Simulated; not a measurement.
One change: `BC(=O)N=C` becomes `BC=O`.

PBE0-D4/def2-TZVP geometries, multiplicity 1.

```csv
property,`BC(=O)N=C`
"ideal-gas entropy at 298 K and 1 bar (rigid rotor, harmonic PBE0-D4/def2-TZVP) / J/(mol·K)",304
HOMO energy (ωB97M-V/def2-TZVPP) / eV,-10.42
HOMO energy (PBE0/def2-TZVPP) / eV,-8.14
HOMO–LUMO gap (B3LYP/def2-TZVPP) / eV,5.74
LUMO energy (B3LYP/def2-TZVPP) / eV,-2.20
zero-point energy (PBE0-D4/def2-TZVP) / kJ/mol,161.5
```

Problem. What does the change do to each property? (Best estimate.)

Solution. Computed: 
| property | `BC=O` | shift |
| --- | --- | --- |
| ideal-gas entropy at 298 K and 1 bar (rigid rotor, harmonic PBE0-D4/def2-TZVP) / J/(mol·K) | 268 | -36 |
| HOMO energy (ωB97M-V/def2-TZVPP) / eV | -10.14 | 0.28 |
| HOMO energy (PBE0/def2-TZVPP) / eV | -7.80 | 0.34 |
| HOMO–LUMO gap (B3LYP/def2-TZVPP) / eV | 5.82 | 0.08 |
| LUMO energy (B3LYP/def2-TZVPP) / eV | -1.77 | 0.43 |
| zero-point energy (PBE0-D4/def2-TZVP) / kJ/mol | 100.1 | -61.4 |

With PBE0 the HOMO rises by 0.34 eV and the LUMO rises by 0.47 eV, so the gap widens by about 0.13 eV. PBE moves the HOMO by 0.44 eV and ωB97M-V by 0.28 eV. The zero-point energy changes by -61.4 kJ/mol with -9 modes.

B3LYP here is the variant with VWN-RPA as its local correlation; programs differ in this.

Positive LUMOs are unbound, so they and the gaps depend on the basis.

Wall times of runs on species here (6 to 9 atoms): PBE0-D4/def2-TZVPP single point (2 runs), 1.1 to 2.6 s each; B97M-V/def2-TZVPP single point (2 runs), 4 to 8 s each; PBE0-D4/def2-TZVP relaxation (2 runs), 17 to 45 s each; PBE0-D4/def2-TZVP vibrational analysis (2 runs), 29 s to 1.9 min each. They ran on 2 threads of Arm Neoverse V1 or Arm Neoverse V2. The hosts were shared, and the program was a development build.
